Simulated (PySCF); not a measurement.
C₄H₂Br₂, SMILES C#C/C(Br)=C\Br.

Coordinates come from a PBE0-D3(BJ)/def2-SVP optimisation. The structure was generated by enumeration; whether it is a known compound was not checked.

Vertical ionisation energy (IE) and electron affinity (EA) in eV. Rows of orbital energies are one-electron estimates. Where ΔSCF, EOM or ADC give a negative EA the extra electron is unbound and the value depends on the basis.

```
level                                          IE     EA
-------------------------------------------  ----  -----
−ε(HOMO), −ε(LUMO), ωB97X/def2-TZVP (PySCF)  9.25  -0.35
−ε(HOMO), −ε(LUMO), PBE/def2-TZVP (PySCF)    6.01   2.53
```
